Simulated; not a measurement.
All-electron atom: the selenium ion Se4+ in [Ar] 3d10 4s2. Calculated with a radial shooting solver on a logarithmic mesh with Libxc functionals: Dirac Kohn-Sham, BLYP, spin-unpolarised, spherical densities, point nucleus.

Unscreened Slater integrals over Kohn-Sham orbitals (hartree). Large and small components are both included. Empty in this configuration: 4p1/2.

integral,value
"F0(4s1/2,4s1/2)",0.56532
"F0(4s1/2,3d5/2)",0.71353
"G2(4s1/2,3d5/2)",0.069394
"F0(4s1/2,3d3/2)",0.71411
"G2(4s1/2,3d3/2)",0.068603
"F0(4s1/2,3p3/2)",0.71811
"G1(4s1/2,3p3/2)",0.053278
"F0(4s1/2,4p1/2)",0.53195
"G1(4s1/2,4p1/2)",0.36145
"F0(3d5/2,3d5/2)",1.4686
"F2(3d5/2,3d5/2)",0.69837
"F4(3d5/2,3d5/2)",0.43831
"F0(3d5/2,3d3/2)",1.4735
"F2(3d5/2,3d3/2)",0.70046
"G2(3d5/2,3d3/2)",0.69914
"G4(3d5/2,3d3/2)",0.43881
"F0(3d5/2,3p3/2)",1.4896
"F2(3d5/2,3p3/2)",0.71285
"G1(3d5/2,3p3/2)",0.86435
"G3(3d5/2,3p3/2)",0.53408
"F0(3d5/2,4p1/2)",0.64720
"G3(3d5/2,4p1/2)",0.050076
"F0(3d3/2,3d3/2)",1.4783
"F2(3d3/2,3d3/2)",0.70260
"F0(3d3/2,3p3/2)",1.4944
"F2(3d3/2,3p3/2)",0.71445
"G1(3d3/2,3p3/2)",0.86490
"G3(3d3/2,3p3/2)",0.53453
"F0(3d3/2,4p1/2)",0.64768
"G1(3d3/2,4p1/2)",0.054150
"F0(3p3/2,3p3/2)",1.5252
"F2(3p3/2,3p3/2)",0.76362
"F0(3p3/2,4p1/2)",0.65074
"G2(3p3/2,4p1/2)",0.042563
"F0(4p1/2,4p1/2)",0.50468

Time and hardware: the calculation behind this took 0.11 s of wall time on one thread (processor not recorded).
